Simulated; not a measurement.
Z-matrix (Å, degrees):
```
Be
H 1 1.3386
H 1 1.3386 2 180.00
```
Charge +1, spin multiplicity 2.

Computed with CCSD(T)/def2-TZVPP // PBE0-D3(BJ)/def2-TZVP, with no orbitals frozen (Be 1s is correlated). The geometry is that of the parent before the electron was removed. Warnings of the run: other_roots.

HF energy: -15.35554 Ha
MP2 correlation energy: -0.05992 Ha

Estimate the CCSD correlation energy, the (T) correction, the total energy and the T1 diagnostic.


```yaml
CCSD correlation energy: -0.07867 Ha
"(T) correction": -0.00046 Ha
CCSD(T) total energy: -15.43467 Ha
T1 diagnostic: 0.026
```
